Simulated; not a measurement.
Saddle point of C$_{2}$H$_{9}$AlO, closed shell (CH₅AlO ([CH3][O][AlH2]) + CH₄ → CH₅Al ([CH3][AlH2]) + CH₄O ([CH3][OH]) (still joined by a long Al–O bond); bonds formed: Al1–C7, O2–H6; bonds broken: H6–C7; bonds weakened to dative contacts: Al1–O2), PBE0-D4/def2-TZVP structure:

Al1  (-0.943, -0.281, 0.877)
O2  (0.532, 0.780, 0.462)
C3  (0.530, 1.868, -0.443)
H4  (-1.025, -0.701, 2.401)
H5  (-2.210, 0.175, 0.033)
H6  (0.618, -0.320, -0.010)
C7  (0.204, -1.712, -0.205)
H8  (1.558, 2.153, -0.671)
H9  (0.021, 2.720, 0.013)
H10  (0.011, 1.615, -1.375)
H11  (0.981, -2.264, 0.327)
H12  (-0.709, -2.326, -0.133)
H13  (0.432, -1.707, -1.275)
(Å)

Energies are electronic, without zero-point energy. Barriers and step energies count from the start structure reached by relaxing down the imaginary mode; all methods use the PBE0-D4 structures, on which another method's saddle can fall below an end. Computed with an electronic-structure code (basis: def2-TZVPP, with def2-QZVPP for the basis limit); correlated methods freeze the cores. B3LYP uses VWN-RPA correlation. Extrapolation: Hartree–Fock as exp(−7.88 √X), correlation as X^−2.97.

```csv
method,barrier (kcal/mol),step energy (kcal/mol)
SPW92,20.74,11.17
PBE-D4,27.85,14.25
BLYP-D4,33.02,17.11
r2SCAN-D4,29.50,14.12
B97M-V,?,14.57
PBE0-D4,30.04,13.18
B3LYP-D4,34.32,16.01
r2SCAN0-D4,?,13.39
BHLYP-D4,37.48,15.17
CAM-B3LYP-D4,34.22,15.19
wB97X-V,33.52,13.98
wB97M-V,33.36,13.85
B2PLYP,34.91,15.83
PBE-QIDH,?,13.19
RPA on PBE,34.16,14.20
HF,47.20,16.41
MP2,32.78,14.54
CCSD,36.21,14.13
CCSD(T),34.12,13.89
```

Fill in the withheld barriers. (An estimate is asked for; the value comes from the calculation.)

By the calculation: B97M-V 34.46; PBE-QIDH 32.04; r2SCAN0-D4 31.26 kcal/mol. Each is the energy of the saddle less that of the start structure, by the same method.

For comparison, the barrier by CCSD(T) at an estimated basis limit (MP2 extrapolated from triple and quadruple zeta, plus CCSD(T) − MP2 in triple zeta) is 33.78 kcal/mol.

No T1 diagnostic of these runs exceeds 0.012.

Labels in which every atom is bracketed show which atoms are joined, not bond orders.

For scale, one of the runs: CCSD(T)/def2-TZVPP, 261 basis functions, launched by `dft run in.yaml --threads 4 --pin off --events-out ev --progress --plain --max-ram 9574MiB`. Hardware: 4 CPU threads of an Arm Neoverse N1, shared host. Wall time 3.3 min; peak host memory 6.1 GiB.
